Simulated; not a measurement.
Saddle point of CH7AlO2, closed shell (CH₅AlO ([CH3][AlH][OH]) + H₂O → CH₅AlO₂ ([CH3][Al]([OH])[OH]) + H₂; bonds formed: H2–H5; dative contacts that become bonds: Al1–O6; bonds broken: Al1–H2, H5–O6), PBE0-D4/def2-TZVP structure:

```
atom    x (Å)    y (Å)    z (Å)
 Al1  -0.1998   0.0221  -0.2398
  H2   0.6547   0.7927  -1.5940
  C3   0.9753  -1.0161   0.9026
  O4  -1.7598  -0.4552  -0.7384
  H5   0.2521   1.5943  -0.9871
  O6  -0.3139   1.8546   0.0531
  H7   1.8914  -0.4667   1.1366
  H8   0.4897  -1.2668   1.8510
  H9   1.2712  -1.9584   0.4317
 H10  -2.0831  -1.3527  -0.7159
 H11  -1.1778   2.2522  -0.0999
```

Energies are electronic, without zero-point energy. Barriers and step energies count from the start structure reached by relaxing down the imaginary mode; all methods use the PBE0-D4 structures, on which another method's saddle can fall below an end. Basis: def2-TZVPP, with def2-QZVPP for the basis limit; cores frozen in the correlated methods. B3LYP uses VWN-RPA correlation. Extrapolation: Hartree–Fock as exp(−7.88 √X), correlation as X^−2.97.

```json
{"method": "SPW92", "barrier (eV)": "?", "step energy (eV)": "-0.227"}
{"method": "PBE-D4", "barrier (eV)": "0.465", "step energy (eV)": "-0.432"}
{"method": "BLYP-D4", "barrier (eV)": "0.521", "step energy (eV)": "-0.558"}
{"method": "r2SCAN-D4", "barrier (eV)": "0.510", "step energy (eV)": "-0.454"}
{"method": "B97M-V", "barrier (eV)": "0.675", "step energy (eV)": "-0.318"}
{"method": "PBE0-D4", "barrier (eV)": "?", "step energy (eV)": "-0.373"}
{"method": "B3LYP-D4", "barrier (eV)": "0.622", "step energy (eV)": "-0.492"}
{"method": "r2SCAN0-D4", "barrier (eV)": "0.622", "step energy (eV)": "-0.404"}
{"method": "BHLYP-D4", "barrier (eV)": "0.782", "step energy (eV)": "-0.425"}
{"method": "CAM-B3LYP-D4", "barrier (eV)": "0.662", "step energy (eV)": "-0.434"}
{"method": "wB97X-V", "barrier (eV)": "?", "step energy (eV)": "-0.412"}
{"method": "wB97M-V", "barrier (eV)": "0.695", "step energy (eV)": "-0.426"}
{"method": "B2PLYP", "barrier (eV)": "0.656", "step energy (eV)": "-0.492"}
{"method": "PBE-QIDH", "barrier (eV)": "0.684", "step energy (eV)": "-0.384"}
{"method": "RPA on PBE", "barrier (eV)": "0.711", "step energy (eV)": "-0.433"}
{"method": "HF", "barrier (eV)": "1.083", "step energy (eV)": "-0.422"}
{"method": "MP2", "barrier (eV)": "0.665", "step energy (eV)": "-0.500"}
{"method": "CCSD", "barrier (eV)": "0.785", "step energy (eV)": "-0.426"}
{"method": "CCSD(T)", "barrier (eV)": "0.726", "step energy (eV)": "-0.434"}
```

Question: Fill in the withheld barriers. (An estimate is asked for; the value comes from the calculation.)

Answer: By the calculation: SPW92 0.366; PBE0-D4 0.598; wB97X-V 0.694 eV. Each is the energy of the saddle less that of the start structure, by the same method.

For comparison, the barrier by CCSD(T) at an estimated basis limit (MP2 extrapolated from triple and quadruple zeta, plus CCSD(T) − MP2 in triple zeta) is 0.716 eV.

The T1 diagnostic stays at or below 0.012.

The step is the kind of ligand exchange by which a precursor binds to a hydroxyl group, or is hydrolysed, in atomic layer deposition of oxides.

Labels in which every atom is bracketed show which atoms are joined, not bond orders.

For scale, one of the runs: CCSD(T)/def2-TZVPP, 233 basis functions, launched by `dft run in.yaml --threads 4 --pin off --events-out ev --progress --plain --max-ram 9574MiB`. Hardware: 4 CPU threads of an Arm Neoverse V1, shared host. Wall time 89 s; peak host memory 4.2 GiB.
